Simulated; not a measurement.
Species: C IV. Configuration: [He] 3s1 (not the ground configuration). Calculated with a radial shooting solver on a logarithmic mesh with Libxc functionals: scalar-relativistic Kohn-Sham, PBE, spin-polarised, spherical densities, point nucleus; open shells are filled with parallel spins first.

Unscreened Slater integrals over Kohn-Sham orbitals (cm^-1). They are taken over the spin-up orbitals. Empty in this configuration: 2s.

integral,value
"F0(3s,3s)",66262
"F0(3s,1s)",98968
"G0(3s,1s)",4864.6
"F0(3s,2s)",84526
"G0(3s,2s)",7518.0
"F0(1s,1s)",770740
"F0(1s,2s)",225390
"G0(1s,2s)",20804
"F0(2s,2s)",160270

Run time: the calculation behind this took 0.07 s of wall time on one thread (processor not recorded).
